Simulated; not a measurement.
Reactions of `N[CH](O)[InH2]`.

Calculated with an electronic-structure code (gas phase, PBE0-D4/def2-TZVP geometries, no zero-point term in ΔE). CCSD(T)/CBS adds triple-zeta CCSD(T) − MP2 to the extrapolated MP2 energy (def2 sets, frozen cores). This one scheme is used for every species, atoms too. For atomizations the MP2-based limit and the directly extrapolated one differ by several kJ/mol either way, and by 10 to 25 for some Ge, Se and Sn compounds, so smaller differences from it don't rank the levels. Functionals use def2-TZVPP. No spin–orbit coupling; open shells (•) take unrestricted orbitals. Spin–orbit coupling would lower the free atoms: a little for C, O; strongly for In. Elements past krypton have def2 core potentials. Bonds to In are less sure, by a few kJ/mol each and by 10 to 20 or more in all where they break to atoms, as the def2 sets lack core-valence functions. One conformer a species, not always the lowest. Close contacts that the SMILES don't draw, and that count in the energies: In···S 2.82 Å in `CS[CH](O)[InH2]`.

```
                                          reaction  CCSD(T)/CBS(def2) (kJ/mol)
`N[CH](O)[InH2]` + CH₃SH → `CS[CH](O)[InH2]` + NH₃                         -35
      `N[CH](O)[InH2]` → C• + 6 H• + In• + N• + O•                        3102
    `N[CH](O)[InH2]` + `SS` → `NC(O)SS` + `[InH3]`                         -15
   `N[CH](O)[InH2]` + CH₄ → `C[CH](O)[InH2]` + NH₃                           ?
      `N[CH](O)[InH2]` + H₂ → `N[CH2][InH2]` + H₂O                         -83
   `N[CH](O)[InH2]` + H–F → `N[CH](F)[InH2]` + H₂O                         -11
  `N[CH](O)[InH2]` + CH₃NH₂ → `CNC(N)O` + `[InH3]`                           ?
```

Task: Fill in the missing values. (An estimate is asked.)

Result: the program gave: `N[CH](O)[InH2]` + CH₄ → `C[CH](O)[InH2]` + NH₃: -5.2 kJ/mol; `N[CH](O)[InH2]` + CH₃NH₂ → `CNC(N)O` + `[InH3]`: -12.3 kJ/mol.

Largest T1 diagnostic: 0.015, for In•.

Wall-clock times of runs on species here (2 to 13 atoms): PBE0-D4/def2-TZVPP single point (16 runs), 0.05 to 14 s each on 2 to 4 threads, plus one NVIDIA H100 GPU for one of the runs; PBE0-D4/def2-TZVP vibrational analysis (14 runs), 0.15 s to 6.7 min each on 2 to 4 threads. They ran on various AMD EPYC, Arm Neoverse and Intel Xeon processors (where recorded). Some hosts and some GPUs were shared, so the times are rough. The program was a development build.
